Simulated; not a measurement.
Results of a calculation; reference values are marked as such.
All-electron atom: the einsteinium ion Es3+ in [Rn] 5f10.

Code: a radial shooting solver on a logarithmic mesh with Libxc functionals. Model: Dirac Kohn-Sham, LDA (Slater exchange, Perdew-Wang correlation), spin-unpolarised, spherical densities, finite nucleus; open shells are shared between the two j in proportion to 2j + 1; Fermi nuclear charge, rms radius 5.85 fm (estimated from 0.836 A^(1/3) + 0.57 fm).

Energy parts (hartree):
total: -33951.4269
kinetic: 43373.0737
electron-nucleus: -89225.0381
Hartree: 12432.9403
exchange-correlation: -532.4028

Orbitals (lengths in bohr, moments of r in powers of bohr; <r^-3> diverges for s and p1/2; r(90%) holds 90 % of the orbital's charge):
orbital	occ.	eigenvalue (hartree)	r(90%)	<r^-3>	<r>
1s1/2	2	-5090.450	0.0228	-	0.01221
2s1/2	2	-979.2132	0.0802	-	0.05035
2p1/2	2	-948.3857	0.0689	-	0.04026
2p3/2	4	-744.6795	0.0838	46260	0.05149
3s1/2	2	-253.6404	0.195	-	0.1316
3p1/2	2	-239.1830	0.187	-	0.1229
3p3/2	4	-191.3565	0.214	11850	0.1430
3d3/2	4	-168.4060	0.191	2126	0.1227
3d5/2	6	-159.1366	0.198	1562	0.1285
4s1/2	2	-68.04413	0.407	-	0.2841
4p1/2	2	-61.31201	0.408	-	0.2809
4p3/2	4	-48.37890	0.461	3256	0.3196
4d3/2	4	-37.68046	0.464	557.5	0.3134
4d5/2	6	-35.37060	0.479	397.2	0.3245
4f5/2	6	-21.25944	0.473	102.5	0.3076
4f7/2	8	-20.62181	0.480	94.96	0.3129
5s1/2	2	-16.42188	0.815	-	0.5782
5p1/2	2	-13.64502	0.847	-	0.5956
5p3/2	4	-10.30126	0.962	836.7	0.6769
5d3/2	4	-6.22055	1.08	122.5	0.7412
5d5/2	6	-5.72366	1.12	85.57	0.7691
5f5/2	4.28571	-1.28318	1.71	11.92	1.079
5f7/2	5.71429	-1.21279	1.77	10.70	1.111
6s1/2	2	-3.18917	1.80	-	1.265
6p1/2	2	-2.34981	2.01	-	1.398
6p3/2	4	-1.80433	2.37	128.5	1.643
6d3/2	0	-0.89544	3.34	10.43	2.258
6d5/2	0	-0.85401	3.47	7.110	2.354
7s1/2	0	-0.89298	4.14	-	2.934

The highest occupied level is 5f7/2 at -33.002 eV. For comparison, the ionisation energy in NIST's Atomic Spectra Database is 38.8 eV (semi-empirical). In exact Kohn-Sham theory the highest level is minus the ionisation energy, but local and semilocal functionals leave it too shallow, through self-interaction and a potential that decays too fast; potentials with the right tail come closer. Summed over all electrons, <r^2> = 48.74 bohr^2, which gives a Langevin (diamagnetic) susceptibility term of -38.6 x 10^-6 cm^3/mol. The electron density at the nucleus is 1.115e+07 e/bohr^3. The density falls to 0.001 e/bohr^3 at r = 3.35 bohr.

Beside tabulated values, note that spin-unpolarised runs miss the spin-polarisation part of the exchange energy of open shells.

Time and hardware: the calculation behind this needed 0.18 s of wall time on one thread (processor not recorded).
